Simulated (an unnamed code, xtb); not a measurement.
Final energies of C3H2S3 (drawn as S=c1sccs1), multiplicity 1 in kcal/mol relative to the start "all coordinates scaled by 1.20", each level at its own relaxed geometry (xtb for GFN2-xTB, else the unnamed code in def2-TZVP; the unnamed code runs restricted). A star marks a level that ends at another structure (bonds, symmetry or shape) than B3LYP (VWN5)-D3(BJ). An optimiser finds the nearest stationary point, so a lower structure may exist.

The structure taken as zero, at B3LYP (VWN5)-D3(BJ)/def2-TZVP:

```xyz
8

S      3.0821     0.0010     0.7332
C      1.4897     0.0005     0.3544
S      0.5619    -1.4423    -0.0028
C     -0.9629    -0.6671    -0.2921
C     -0.9917     0.6665    -0.1728
S      0.4996     1.4426     0.2553
H     -1.8117    -1.2828    -0.5522
H     -1.8671     1.2816    -0.3229
```
Charge 0, spin multiplicity 1.

Some of these ends are very flat (a mode under 20 cm⁻¹), so their symmetry is not resolved and earns no star.

```csv
start,ends at B3LYP (VWN5)-D3(BJ) as,GFN2-xTB,B3LYP (VWN5)-D3(BJ)
H8 moved onto S6,"lost C–H; formed S–H (bonds: 1 C–C, 1 C–H, 5 C–S, 1 H–S) (C1)",44.9*,73.7
H7 moved onto S1,"lost C–H; formed S–H (bonds: 1 C–C, 1 C–H, 5 C–S, 1 H–S) (Cs)",47.9,47.2
positions of C2 and S3 exchanged,"lost S–C, C–S, S–C; formed S–S, C–C (bonds: 2 C–C, 2 C–H, 2 C–S, 1 S–S) (C1)",42.0*,53.7
all coordinates scaled by 1.20,same bonds (C2v),0.0,0.0
```

* H8 moved onto S6, GFN2-xTB: separated C2H2S + CS2 (closest contact S···H 3.5 Å) (C1).
* positions of C2 and S3 exchanged, GFN2-xTB: lost S–C, C–S, S–C; formed S–S, C–C (bonds: 2 C–C, 2 C–H, 2 C–S, 1 S–S) (C1); against B3LYP (VWN5)-D3(BJ): C–S 1.63/1.65 against 1.58/1.62 Å; sorted bond angles differing by up to 46°.

positions of C2 and S3 exchanged at B3LYP (VWN5)-D3(BJ): The run left the plane of its flat start without a push: numerical noise or an electronic solution of lower symmetry broke it.
